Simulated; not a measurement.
Input for the program: U-CCSD(T)/def2-SVP on Al2Br2H4 (SMILES [AlH2][Br].[AlH2][Br]), a point of a bond scan (R = 3.133 Å). The run froze 38 orbitals, filled d shells among them.

Input:
```yaml
crystal:
  periodic: [false, false, false]
  atoms:
    - {symbol: Al, position_ang: [1.71222689, 0.01315889, -0.00901297]}
    - {symbol: Al, position_ang: [-1.71220507, -0.01328194, -0.01235774]}
    - {symbol: Br, position_ang: [-0.01387739, 1.79798504, -0.00539268]}
    - {symbol: H, position_ang: [3.12494549, 0.04017915, 2.78681507]}
    - {symbol: H, position_ang: [2.39371034, 0.01028497, -1.41938263]}
    - {symbol: Br, position_ang: [0.01386723, -1.79792776, 0.01534077]}
    - {symbol: H, position_ang: [-2.42141804, -0.01070176, 1.38417364]}
    - {symbol: H, position_ang: [-2.39080664, -0.02665738, -1.42405585]}
basis:
  gaussian:
    orbitals: def2-SVP
correlation: {method: ccsd_t, electrons: outside_noble_gas}
scf: {omitted_lower_state_checks: [cluster_reference]}
magnetization: {spin_polarized: true, initial_magnetization: 0}
```

Output:

```
WARN dft: RAYON_NUM_THREADS=6 ignored (pool sized by the plan → 6); use --threads N
Functional definition: HF
these checks for a lower state are left out or cut short: cluster_reference
integrals: 0.34 GiB planned
1128 factors; integrals over basis functions are off by at most 1.3e-3 eV
mean field: 1.23 GiB planned
mean field evaluation 1: about -153203.6766 eV, gradient 1.3e1 eV
mean field evaluation 2: about -153203.6913 eV, gradient 1.3e1 eV
mean field evaluation 4: about -153205.6519 eV, gradient 1.4e0 eV
mean field evaluation 8: about -153205.6765 eV, gradient 1.1e-3 eV
mean field evaluation 16: about -153206.9587 eV, gradient 3.5e-4 eV
mean field evaluation 32: about -153204.7757 eV, gradient 9.0e0 eV
mean field -153206.95870153 eV, -5630.2518848748 hartree, gradient 1.8e-6 eV, S^2 0.873008; 5 other end points of the search recorded, 0 dependent functions left out
38 core orbitals not correlated
reference -153206.95870153 eV, -5630.2518848748 hartree; 12, 12 occupied and 70, 70 virtual orbitals, 1128 factors
second order -9.90564331 eV of doubles, -0.00000000 eV of singles
coupled cluster: 0.61 GiB planned
cycle   1  -10.81480574 eV  change   -9.1e-1 eV  update   7.7e-2
cycle   2  -11.14249468 eV  change   -3.3e-1 eV  update   3.1e-2
cycle   3  -11.18547207 eV  change   -4.3e-2 eV  update   1.9e-2
cycle   4  -11.19547156 eV  change   -1.0e-2 eV  update   1.6e-2
cycle   5  -11.22191846 eV  change   -2.6e-2 eV  update   1.4e-2
cycle   6  -11.26537244 eV  change   -4.3e-2 eV  update   1.1e-2
cycle   7  -11.31500947 eV  change   -5.0e-2 eV  update   8.1e-3
cycle   8  -11.33934142 eV  change   -2.4e-2 eV  update   4.3e-3
cycle   9  -11.34452441 eV  change   -5.2e-3 eV  update   1.7e-3
cycle  10  -11.34628065 eV  change   -1.8e-3 eV  update   7.6e-4
cycle  11  -11.34671700 eV  change   -4.4e-4 eV  update   3.9e-4
cycle  12  -11.34662627 eV  change    9.1e-5 eV  update   1.6e-4
cycle  13  -11.34661581 eV  change    1.0e-5 eV  update   6.7e-5
cycle  14  -11.34656206 eV  change    5.4e-5 eV  update   3.1e-5
cycle  15  -11.34654390 eV  change    1.8e-5 eV  update   1.7e-5
coupled cluster: 0.61 GiB planned
perturbative correction -0.33041671 eV, -0.0121425902 hartree
Total energy: -153218.63566214 eV, -5630.6810052624 hartree
Checks for a lower state left out: cluster_reference
```

Self-consistency was reached. Its determinant has ⟨S²⟩ = 0.87, a mixture of spin states.

Cost: roughly 60 core-seconds.
